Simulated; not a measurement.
The numbers below are computed, except where a source is named.
Kinetic energies: the exact non-interacting value of the Kohn-Sham orbitals and orbital-free approximations, in hartree. Species: Sc3+ [Ar]; Be3+ 1s1. Code: a radial shooting solver on a logarithmic mesh with Libxc functionals. Model: non-relativistic Kohn-Sham, exchange-only PBE, spin-polarised, spherical densities, point nucleus. Every spin shell is full or empty, so the densities are truly spherical. Functionals are evaluated on that one density, not self-consistently.

functional,Sc3+,Be3+
exact,757.994,7.97457
Thomas-Fermi,705.71,7.3021
TF + vW,1130.3,15.277
TF + vW/9,752.90,8.1882
TF + vW/5,790.64,8.8970
LC94,758.44,8.1487
APBEK,759.29,8.1367
revAPBEK,761.62,8.2079
Perdew 92,752.99,8.1899
Thakkar,756.12,8.1648
Pearson,747.36,7.7838
LKT,966.70,12.957
PG1,925.50,12.372
DePristo-Kress,758.01,8.1982
Ernzerhof,756.89,8.4978

Run times: of two timed runs behind this, the shorter needed 0.06 s of wall time and the longer 0.13 s, on one thread (processor not recorded).
